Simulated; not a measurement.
Reactions of C2H8BClSi, SMILES `C[SiH2]BCCl`.

Isolated molecules relaxed with PBE0-D4/def2-TZVP; ΔE leaves out vibrations. CCSD(T)/CBS is the MP2 limit (def2-TZVPP, def2-QZVPP) plus CCSD(T) − MP2 in def2-TZVPP, frozen cores. This one scheme is used for every species, atoms too. Functionals use def2-TZVPP. B3LYP here is the variant with VWN-RPA as its local correlation; programs differ in this. Open shells (•) are unrestricted, without spin–orbit coupling. Spin–orbit coupling would lower the free atoms: a little for B, C, Cl, Si. One conformer a species, not always the lowest. Close contacts that the SMILES don't draw, and that count in the energies: Cl···B 2.17 Å in `C[SiH2]BCCl`.

| reaction | CCSD(T)/CBS(def2) (eV) |
| --- | --- |
| `C[SiH2]BCCl` → B• + 2 C• + Cl• + 8 H• + Si• | 46.69 |
| `C[SiH2]BCCl` + `C[SiH](S)Cl` → `C[SiH2]S[SiH](C)Cl` + `BCCl` | -0.82 |
| `C[SiH2]BCCl` + acetic acid → `C[SiH2]OC(C)=O` + `BCCl` | -0.98 |
| `C[SiH2]BCCl` + CH₃OH → `COBCCl` + `C[SiH3]` | -1.68 |
| `C[SiH2]BCCl` + `O[SiH](Cl)Cl` → `OBCCl` + `C[SiH2][SiH](Cl)Cl` | -0.61 |
| `C[SiH2]BCCl` + NH₃ → `C[SiH2]BN` + `CCl` | -1.33 |
| `C[SiH2]BCCl` → `BCC[SiH2]Cl` | ? |
| `C[SiH2]BCCl` + `C=N` → `C=NBCCl` + `C[SiH3]` | ? |
| `C[SiH2]BCCl` + H₂O → `C[SiH2]BO` + `CCl` | -1.24 |
| `C[SiH2]BCCl` + silanol → `C[SiH2]BO[SiH3]` + `CCl` | ? |

(1) Fill in the missing values. (An estimate is asked.)

Largest T1 diagnostic: 0.015, for `CC(=O)O`.

## Answers

(1) The program gave: `C[SiH2]BCCl` → `BCC[SiH2]Cl`: -1.26 eV; `C[SiH2]BCCl` + `C=N` → `C=NBCCl` + `C[SiH3]`: -1.32 eV; `C[SiH2]BCCl` + silanol → `C[SiH2]BO[SiH3]` + `CCl`: -1.22 eV.

Wall times of runs on species here (3 to 15 atoms): PBE0-D4/def2-TZVPP single point (22 runs), 0.2 to 8.5 s each on 2 to 4 threads, plus one NVIDIA H100 GPU for 2 of the runs; PBE0-D4/def2-TZVP vibrational analysis (15 runs), 0.8 s to 8.7 min each on 2 to 4 threads. They ran on various AMD EPYC, Arm Neoverse and Intel Xeon processors (where recorded). Some hosts and some GPUs were shared, and the program was a development build.
